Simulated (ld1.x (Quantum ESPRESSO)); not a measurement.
# Pseudopotential generation for Sr: PAW, BLYP, scalar-relativistic.

Input for ld1.x (Quantum ESPRESSO) 7.5:

```
&input
   title='Sr', zed=38., rel=1, dft='BLYP', iswitch=3,
   config='[Kr] 4d0 4f-2 5s2 5p0',
   nld=4, rlderiv=3.75, eminld=-5.0, emaxld=5.0, deld=0.02
 /
 &inputp
   pseudotype=3, lpaw=.true., tm=.true., lloc=-1, rcloc=3.20,
   nlcc=.true., rcore=1.05,
   which_augfun='BESSEL', rmatch_augfun=2.30,
   file_pseudopw='Sr.UPF', file_wfcaegen='ae.wfc', file_wfcncgen='nc.wfc', file_beta='beta', file_chi='chi', file_wfcusgen='us.wfc'
 /
8
4S  1  0   2.00   0.00  2.00  2.35  0.0
5S  2  0   2.00   0.00  2.00  2.35  0.0
4P  2  1   6.00   0.00  2.10  2.85  0.0
5P  3  1   0.00   0.00  2.10  2.85  0.0
4D  3  2   0.00   0.00  3.00  3.45  0.0
4D  3  2   0.00   2.75  3.00  3.45  0.0
4F  4  3  -2.00   0.45  2.15  3.00  0.0
4F  4  3  -2.00   1.70  2.15  3.00  0.0
 &test
   configts(1)='4s2 4p6 4d0 5s2 5p0'
 /
```

Command:

```bash
ld1.x < Sr.in > Sr.out
```

Resulting log (shortened: banner, matrices, multipoles, cross overlaps and the repeated all-electron block are left out):

```
Program LD1 v.7.5
     --------------------------- All-electron run ----------------------------

     Sr
     scalar relativistic calculation

     atomic number is 38.00
     dft =BLYP   lsd =0 sic =0 latt =0  beta=0.20 tr2=1.0E-14
     Exchange-correlation= BLYP
                           (   1   3   1   3   0   0   0)
     mesh =1221 r(mesh) = 100.72700 a.u. xmin = -7.00 dx = 0.01250
     1 Ry =  13.60569312 eV, c = 137.03599908

     n l     nl                  e(Ry)          e(Ha)          e(eV)
     1 0     1S 1( 2.00)     -1171.6159      -585.8080    -15940.6471
     2 0     2S 1( 2.00)      -158.6277       -79.3138     -2158.2396
     2 1     2P 1( 6.00)      -140.9687       -70.4844     -1917.9773
     3 0     3S 1( 2.00)       -24.4968       -12.2484      -333.2961
     3 1     3P 1( 6.00)       -18.8007        -9.4004      -255.7967
     4 0     4S 1( 2.00)        -2.9865        -1.4933       -40.6341
     4 1     4P 1( 6.00)        -1.6570        -0.8285       -22.5443
     3 2     3D 1(10.00)        -9.3913        -4.6957      -127.7753
     4 2     4D 1( 0.00)        -0.0825        -0.0412        -1.1220
     5 0     5S 1( 2.00)        -0.2481        -0.1241        -3.3760
     5 1     5P 1( 0.00)        -0.0821        -0.0410        -1.1166

     final scf error:  5.0E-15 reached in  32 iterations

     Etot =   -6359.956711 Ry,   -3179.978356 Ha,  -86531.619287 eV

     Ekin =    6522.363017 Ry,    3261.181509 Ha,   88741.269647 eV
     Encl =  -15315.938673 Ry,   -7657.969337 Ha, -208383.961480 eV
     Eh   =    2644.434133 Ry,    1322.217066 Ha,   35979.359297 eV
     Exc  =    -210.815188 Ry,    -105.407594 Ha,   -2868.286751 eV

     normalization and overlap integrals

     s(1S/1S) =  1.000000  <r> =   0.0392  <r2> =    0.0021  r(max) =   0.0257
     s(2S/2S) =  1.000000  <r> =   0.1725  <r2> =    0.0351  r(max) =   0.1459
     s(2P/2P) =  1.000000  <r> =   0.1504  <r2> =    0.0277  r(max) =   0.1165
     s(3S/3S) =  1.000000  <r> =   0.4923  <r2> =    0.2782  r(max) =   0.4382
     s(3P/3P) =  1.000000  <r> =   0.4987  <r2> =    0.2904  r(max) =   0.4328
     s(4S/4S) =  1.000000  <r> =   1.3561  <r2> =    2.0927  r(max) =   1.1911
     s(4P/4P) =  1.000000  <r> =   1.5703  <r2> =    2.8481  r(max) =   1.3164
     s(3D/3D) =  1.000000  <r> =   0.4985  <r2> =    0.3030  r(max) =   0.3772
     s(4D/4D) =  1.000000  <r> =   3.5645  <r2> =   16.7189  r(max) =   2.1704
     s(5S/5S) =  1.000000  <r> =   4.3089  <r2> =   21.2560  r(max) =   3.6234
     s(5P/5P) =  1.000000  <r> =   6.1193  <r2> =   43.6278  r(max) =   4.9526

     ------------------------ End of All-electron run ------------------------

     --------------------- Generating PAW atomic setup --------------------

      Generating local potential from pseudized AE potential:
      Matching radius rcloc =   3.2000

      Local pseudo, rcloc= 3.198 Estimated cut-off energy=     2.38 Ry

      Computing core charge for nlcc:

       r > 1.05 : true rho core
       r < 1.05 : rho core = a sin(br)/r    a=   5.61  b=   2.63

      Integrated core pseudo-charge :   2.75
      Wfc-us  4S rcutus= 2.369  Estimated cut-off energy=     9.90 Ry
      Wfc-us  5S rcutus= 2.369  Estimated cut-off energy=    20.28 Ry
      Wfc-us  4P rcutus= 2.822  Estimated cut-off energy=    10.83 Ry
      Wfc-us  5P rcutus= 2.822  Estimated cut-off energy=    20.45 Ry
      Wfc-us  4D rcutus= 3.447  Estimated cut-off energy=     9.56 Ry
      Wfc-us  4D rcutus= 3.447  Estimated cut-off energy=    11.38 Ry
      Wfc-us  4F rcutus= 2.967  Estimated cut-off energy=    16.28 Ry
      Wfc-us  4F rcutus= 2.967  Estimated cut-off energy=    18.23 Ry

     Required augmentation: BESSEL   radius:    2.300000
     Suggested rho cutoff for augmentation:  28.96 Ry

     Estimated PAW energy = -261.088739 Ryd

     ------------------- End of pseudopotential generation -------------------

     Computing logarithmic derivative in   3.73850
     Message from routine run_pseudo:
     Warning: convergence not achieved
     Computing logarithmic derivative in   3.73850
     Computing the partial wave expansion
     R is outside the sphere for l=    0 j= 0.00
     R is outside the sphere for l=    0 j= 0.00
     R is outside the sphere for l=    1 j= 0.00
     R is outside the sphere for l=    1 j= 0.00
     R is outside the sphere for l=    2 j= 0.00
     R is outside the sphere for l=    2 j= 0.00
     R is outside the sphere for l=    3 j= 0.00
     R is outside the sphere for l=    3 j= 0.00

     ---------------------- Testing the pseudopotential ----------------------

     Sr
     scalar relativistic calculation

     atomic number is 38.00   valence charge is 10.00
     dft = SLA  LYP  B88  BLYP   lsd =0 sic =0 latt =0  beta=0.20 tr2=1.0E-14
     mesh =1221 r(mesh) = 100.72700 xmin = -7.00 dx = 0.01250

     n l     nl             e AE (Ry)        e PS (Ry)    De AE-PS (Ry)
     1 0     4S   1( 2.00)       -2.98655       -2.98651       -0.00003
     2 1     4P   1( 6.00)       -1.65698       -1.65694       -0.00003
     3 2     4D   1( 0.00)       -0.08247       -0.08246       -0.00001
     2 0     5S   1( 2.00)       -0.24813       -0.24813       -0.00000
     3 1     5P   1( 0.00)       -0.08207       -0.08207       -0.00000

     eps = 1.9E-13  iter =201

     Etot =   -6359.956711 Ry,   -3179.978356 Ha,  -86531.619287 eV
     Etotps =  -261.088731 Ry,    -130.544365 Ha,   -3552.293146 eV

     Ekin =      94.084958 Ry,      47.042479 Ha,    1280.091062 eV
     Encl =    -191.847036 Ry,     -95.923518 Ha,   -2610.211900 eV
     Ehrt =      47.488619 Ry,      23.744310 Ha,     646.115583 eV
     Ecxc =    -210.815272 Ry,    -105.407636 Ha,   -2868.287891 eV
     (Ecc =      -3.627522 Ry,      -1.813761 Ha,     -49.354955 eV)

     ---------------------- End of pseudopotential test ----------------------
```

Generation and configuration tests took about 9.2 s on one core of a shared server CPU.

Transferability test of the new file with ld1.x, input:

```
&input
   title='Sr', zed=38., rel=1, dft='BLYP', iswitch=2,
   config='[Kr] 4d0 4f-2 5s2 5p0'
 /
 &test
   file_pseudo='Sr.UPF', nconf=8,
   configts(1)='4s2 4p6 4d0 5s2 5p0',
   configts(2)='4s2 4p6 4d0 5s1 5p0',
   configts(3)='4s2 4p6 4d0 5s0 5p0',
   configts(4)='4s2 4p6 4d0 5s1.5 5p0',
   configts(5)='4s2 4p6 4d0 5s1 5p1',
   configts(6)='4s2 4p6 4d0 5s0 5p2',
   configts(7)='4s2 4p6 4d0.5 5s1.5 5p0',
   configts(8)='4s2 4p6 4d0 5s0 5p1'
 /
```

```bash
ld1.x < Sr.test.in > Sr.test.out
```

Pseudopotential blocks of its output, shortened (energy terms left out; the distinct warnings before each block abridged to one line each):

```
     ---------------------- Testing the pseudopotential ----------------------

     n l     nl             e AE (Ry)        e PS (Ry)    De AE-PS (Ry)
     1 0     4S   1( 2.00)       -2.98655       -2.98651       -0.00003
     2 1     4P   1( 6.00)       -1.65698       -1.65694       -0.00003
     3 2     4D   1( 0.00)       -0.08247       -0.08246       -0.00001
     2 0     5S   1( 2.00)       -0.24813       -0.24813       -0.00000
     3 1     5P   1( 0.00)       -0.08207       -0.08207       -0.00000

     eps = 8.5E-15  iter =171

     Etot =   -6359.956711 Ry,   -3179.978356 Ha,  -86531.619287 eV
     Etotps =  -261.088731 Ry,    -130.544365 Ha,   -3552.293146 eV

     ---------------------- End of pseudopotential test ----------------------

          Warning: convergence not achieved
     ---------------------- Testing the pseudopotential ----------------------

     n l     nl             e AE (Ry)        e PS (Ry)    De AE-PS (Ry)
     1 0     4S   1( 2.00)       -3.45532       -3.45442       -0.00089
     2 1     4P   1( 6.00)       -2.12234       -2.12200       -0.00034
     3 2     4D   1( 0.00)       -0.49311       -0.49319        0.00008
     2 0     5S   1( 1.00)       -0.61512       -0.61481       -0.00031
     3 1     5P   1( 0.00)       -0.39604       -0.39620        0.00016

     eps = 3.6E-13  iter =201

     Etot =   -6359.529746 Ry,   -3179.764873 Ha,  -86525.810125 eV
     Etotps =  -260.661855 Ry,    -130.330927 Ha,   -3546.485206 eV
     dEtot_ae =       0.426966 Ry
     dEtot_ps =       0.426876 Ry,   Delta E=       0.000090 Ry

     ---------------------- End of pseudopotential test ----------------------

          Warning: convergence not achieved
     Warning: n=1, l=0 expected 0 nodes, found 1
     ---------------------- Testing the pseudopotential ----------------------

     n l     nl             e AE (Ry)        e PS (Ry)    De AE-PS (Ry)
     1 0     4S   1( 2.00)       -4.00984       -4.00746       -0.00237
     2 1     4P   1( 6.00)       -2.67007       -2.66889       -0.00117
     3 2     4D   1( 0.00)       -0.97849       -0.97851        0.00001
     2 0     5S   1( 0.00)       -1.02274       -1.02228       -0.00046
     3 1     5P   1( 0.00)       -0.74457       -0.74611        0.00155

     eps = 2.1E-13  iter =201

     Etot =   -6358.711928 Ry,   -3179.355964 Ha,  -86514.683156 eV
     Etotps =  -259.844479 Ry,    -129.922239 Ha,   -3535.364239 eV
     dEtot_ae =       1.244783 Ry
     dEtot_ps =       1.244252 Ry,   Delta E=       0.000531 Ry

     ---------------------- End of pseudopotential test ----------------------

          Warning: convergence not achieved
     ---------------------- Testing the pseudopotential ----------------------

     n l     nl             e AE (Ry)        e PS (Ry)    De AE-PS (Ry)
     1 0     4S   1( 2.00)       -3.20889       -3.20855       -0.00033
     2 1     4P   1( 6.00)       -1.87798       -1.87787       -0.00010
     3 2     4D   1( 0.00)       -0.27668       -0.27672        0.00005
     2 0     5S   1( 1.50)       -0.42468       -0.42457       -0.00010
     3 1     5P   1( 0.00)       -0.23135       -0.23140        0.00005

     eps = 3.4E-13  iter =201

     Etot =   -6359.789167 Ry,   -3179.894583 Ha,  -86529.339729 eV
     Etotps =  -260.921195 Ry,    -130.460598 Ha,   -3550.013711 eV
     dEtot_ae =       0.167544 Ry
     dEtot_ps =       0.167535 Ry,   Delta E=       0.000009 Ry

     ---------------------- End of pseudopotential test ----------------------

          ---------------------- Testing the pseudopotential ----------------------

     n l     nl             e AE (Ry)        e PS (Ry)    De AE-PS (Ry)
     1 0     4S   1( 2.00)       -3.08460       -3.08293       -0.00167
     2 1     4P   1( 6.00)       -1.75308       -1.75225       -0.00083
     3 2     4D   1( 0.00)       -0.15088       -0.15071       -0.00017
     2 0     5S   1( 1.00)       -0.30031       -0.29989       -0.00042
     3 1     5P   1( 1.00)       -0.12022       -0.12026        0.00004

     eps = 6.6E-15  iter =152

     Etot =   -6359.783591 Ry,   -3179.891796 Ha,  -86529.263869 eV
     Etotps =  -260.915814 Ry,    -130.457907 Ha,   -3549.940495 eV
     dEtot_ae =       0.173120 Ry
     dEtot_ps =       0.172917 Ry,   Delta E=       0.000203 Ry

     ---------------------- End of pseudopotential test ----------------------

          Warning: convergence not achieved
     ---------------------- Testing the pseudopotential ----------------------

     n l     nl             e AE (Ry)        e PS (Ry)    De AE-PS (Ry)
     1 0     4S   1( 2.00)       -3.17301       -3.16768       -0.00533  !
     2 1     4P   1( 6.00)       -1.83928       -1.83600       -0.00329
     3 2     4D   1( 0.00)       -0.21241       -0.21111       -0.00130
     2 0     5S   1( 0.00)       -0.34397       -0.34261       -0.00136
     3 1     5P   1( 2.00)       -0.15199       -0.15189       -0.00010

     eps = 3.9E-13  iter =201

     Etot =   -6359.597307 Ry,   -3179.798654 Ha,  -86526.729351 eV
     Etotps =  -260.730361 Ry,    -130.365180 Ha,   -3547.417274 eV
     dEtot_ae =       0.359404 Ry
     dEtot_ps =       0.358370 Ry,   Delta E=       0.001034 Ry

     ---------------------- End of pseudopotential test ----------------------

          ---------------------- Testing the pseudopotential ----------------------

     n l     nl             e AE (Ry)        e PS (Ry)    De AE-PS (Ry)
     1 0     4S   1( 2.00)       -2.94501       -2.94458       -0.00043
     2 1     4P   1( 6.00)       -1.61862       -1.61851       -0.00011
     3 2     4D   1( 0.50)       -0.06598       -0.06604        0.00006
     2 0     5S   1( 1.50)       -0.23893       -0.23885       -0.00008
     3 1     5P   1( 0.00)       -0.07926       -0.07931        0.00005

     eps = 6.2E-15  iter =119

     Etot =   -6359.871951 Ry,   -3179.935975 Ha,  -86530.466062 eV
     Etotps =  -261.003948 Ry,    -130.501974 Ha,   -3551.139618 eV
     dEtot_ae =       0.084760 Ry
     dEtot_ps =       0.084783 Ry,   Delta E=      -0.000022 Ry

     ---------------------- End of pseudopotential test ----------------------

          Warning: convergence not achieved
     ---------------------- Testing the pseudopotential ----------------------

     n l     nl             e AE (Ry)        e PS (Ry)    De AE-PS (Ry)
     1 0     4S   1( 2.00)       -3.54476       -3.53954       -0.00521  !
     2 1     4P   1( 6.00)       -2.20939       -2.20616       -0.00323
     3 2     4D   1( 0.00)       -0.55976       -0.55839       -0.00137
     2 0     5S   1( 0.00)       -0.66379       -0.66223       -0.00157
     3 1     5P   1( 1.00)       -0.43716       -0.43718        0.00002

     eps = 1.9E-12  iter =201

     Etot =   -6359.306982 Ry,   -3179.653491 Ha,  -86522.779269 eV
     Etotps =  -260.440084 Ry,    -130.220042 Ha,   -3543.467859 eV
     dEtot_ae =       0.649729 Ry
     dEtot_ps =       0.648647 Ry,   Delta E=       0.001083 Ry

     ---------------------- End of pseudopotential test ----------------------
```
